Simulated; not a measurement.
`F[C](F)(F)[GeH3]` + `BNC` → `B[N](C)[GeH3]` + trifluoromethane  (ligand exchange at a Ge–C bond)

Gas-phase electronic energies from the program, PBE0-D4/def2-TZVP geometries. CBS: MP2 limit from def2 TZ/QZ plus the TZ coupled-cluster correction, frozen cores. This one scheme is used for every species. Functionals use def2-TZVPP. B3LYP here is the variant with VWN-RPA as its local correlation; programs differ in this. HSE06 is defined as in plane-wave codes. For Ge outer-core shells are correlated without core-valence functions, which leaves a few kJ/mol of doubt a bond. Scalar relativity is left out up to krypton.

```json
{"level": "B3LYP-D4", "ΔE (kcal/mol)": "-7.7"}
{"level": "HSE06", "ΔE (kcal/mol)": "-7.0"}
```

(1) What does CCSD(T)/CBS give? (Estimate.)

Largest T1 diagnostic among the species: 0.013.

Answers

(1) The program gave: -9.5 kcal/mol. The listed levels differ from it by 1.8, 2.5 kcal/mol.

Leaving LDA and LC-ωPBE aside and taking each functional with its dispersion term where it has one, the values, not all of them listed here, spread over 4.2 kcal/mol, from PBE-QIDH to PBE-D4. From PBE to PBE0 (25 % exact exchange), in def2-TZVPP and without D4, ΔE moves by −1.9 kcal/mol.

CCSD(T)/CBS has its own doubt, a few kJ/mol and more with outer-core shells, so smaller differences from it don't rank the levels.

Wall-clock times of runs on species here (5 to 12 atoms): LC-wPBE/def2-TZVPP single point (4 runs), 0.7 to 4 s each on 2 to 4 threads; PBE0-D4/def2-TZVP vibrational analysis (4 runs), 11 to 96 s each on 2 to 4 threads, plus one NVIDIA H100 GPU for one of the runs. They ran on AMD EPYC 7R13 or Arm Neoverse V2. The hosts and some GPUs were shared, and the program was a development build.
